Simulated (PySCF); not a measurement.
Cl₂Pb, charge -2, singlet, at a GFN2-xTB geometry of the parent state (such geometries of metal compounds can be far from the true shape) (a state made from the parent by changing its charge) (core potentials on Pb) (in this run its highest filled SCF level lies above zero, so its values depend strongly on the basis, on diffuse functions most of all); DF-HF/def2-TZVP in PySCF.

PySCF was given this input:
```python
from pyscf import gto, scf

mol = gto.M(
    atom='''
Pb    0.00704312   -0.01025569    0.42593907
Cl    1.47900338    1.68337558   -1.01206530
Cl   -1.51297608   -1.63390696   -1.04246435
''',
    basis='def2-tzvp',
    ecp={'Pb': 'def2-tzvp'},
    charge=-2,
    verbose=4,
)

mf = scf.RHF(mol)
mf = mf.density_fit(auxbasis='def2-universal-jkfit')
mf.kernel()
```

It wrote (shortened):

```
PySCF version 2.14.0

[INPUT] verbose = 4
[INPUT] num. atoms = 3
[INPUT] num. electrons = 58
[INPUT] charge = -2
[INPUT] spin (= nelec alpha-beta = 2S) = 0
[INPUT] symmetry False subgroup None
[INPUT] Mole.unit = angstrom
[INPUT] Symbol           X                Y                Z      unit          X                Y                Z       unit  Magmom
[INPUT]  1 Pb     0.007043120000  -0.010255690000   0.425939070000 AA    0.013309567862  -0.019380445318   0.804908188052 Bohr   0.0
[INPUT]  2 Cl     1.479003380000   1.683375580000  -1.012065300000 AA    2.794911325506   3.181118810981  -1.912526237176 Bohr   0.0
[INPUT]  3 Cl    -1.512976080000  -1.633906960000  -1.042464350000 AA   -2.859110424218  -3.087636667421  -1.969972116123 Bohr   0.0

nuclear repulsion = 182.753177755035
number of shells = 42
number of NR pGTOs = 217
number of NR cGTOs = 124
basis = def2-tzvp
ecp = {'Pb': 'def2-tzvp'}

******** <class 'pyscf.df.df_jk.DFRHF'> ********
method = DFRHF
initial guess = minao
damping factor = 0
level_shift factor = 0
DIIS = <class 'pyscf.scf.diis.CDIIS'>
diis_start_cycle = 1
diis_space = 8
diis_damp = 0
SCF conv_tol = 1e-09
SCF conv_tol_grad = None
SCF max_cycles = 50
direct_scf = False
Set gradient conv threshold to 3.16228e-05
Initial guess from minao.
******** <class 'pyscf.df.df.DF'> ********
auxbasis = def2-universal-jkfit
init E= -1078.09660690907
  HOMO = -0.501028169157156  LUMO = -0.441854864555791  gap/eV = 1.61019
cycle= 1 E= -1110.11066062908  delta_E=  -32  |g|= 1.97  |ddm|= 10.4
  HOMO = 0.340050782535864  LUMO = 0.429224073631943  gap/eV = 2.42653
cycle= 2 E= -1110.62042234134  delta_E= -0.51  |g|=  1.1  |ddm|= 5.03
  HOMO = 0.165686830786456  LUMO = 0.353302180413958  gap/eV = 5.10527
cycle= 3 E= -1110.84557387748  delta_E= -0.225  |g|= 0.115  |ddm|=  1.8
  HOMO = 0.152733171575804  LUMO = 0.355744507517128  gap/eV = 5.52422
cycle= 4 E= -1110.84874022909  delta_E= -0.00317  |g|= 0.0402  |ddm|= 0.174
  HOMO = 0.152388910491311  LUMO = 0.355819842091989  gap/eV = 5.53564
cycle= 5 E= -1110.84905862098  delta_E= -0.000318  |g|= 0.0105  |ddm|= 0.04
  HOMO = 0.151930389242551  LUMO = 0.355797341254934  gap/eV = 5.54750
cycle= 6 E= -1110.84913014961  delta_E= -7.15e-05  |g|= 0.00275  |ddm|= 0.0301
  HOMO = 0.151867957325891  LUMO = 0.355782202361459  gap/eV = 5.54879
cycle= 7 E= -1110.84913579388  delta_E= -5.64e-06  |g|= 0.00106  |ddm|= 0.0067
  HOMO = 0.151791027586697  LUMO = 0.355769635948981  gap/eV = 5.55054
cycle= 8 E= -1110.84913700902  delta_E= -1.22e-06  |g|= 0.000268  |ddm|= 0.00438
  HOMO = 0.151794981457883  LUMO = 0.355777436879402  gap/eV = 5.55065
cycle= 9 E= -1110.84913707973  delta_E= -7.07e-08  |g|= 5.74e-05  |ddm|= 0.00118
  HOMO = 0.151791599118596  LUMO = 0.355774374212565  gap/eV = 5.55065
cycle= 10 E= -1110.84913708248  delta_E= -2.75e-09  |g|= 8.94e-06  |ddm|= 0.000267
  HOMO = 0.151790709973298  LUMO = 0.355773493883966  gap/eV = 5.55065
cycle= 11 E= -1110.84913708253  delta_E= -5.05e-11  |g|= 2.34e-06  |ddm|= 2.55e-05
  HOMO = 0.15179087953571  LUMO = 0.35577363410376  gap/eV = 5.55065
Extra cycle  E= -1110.84913708253  delta_E= -4.55e-13  |g|= 8.9e-07  |ddm|= 4.93e-06
converged SCF energy = -1110.84913708253
```
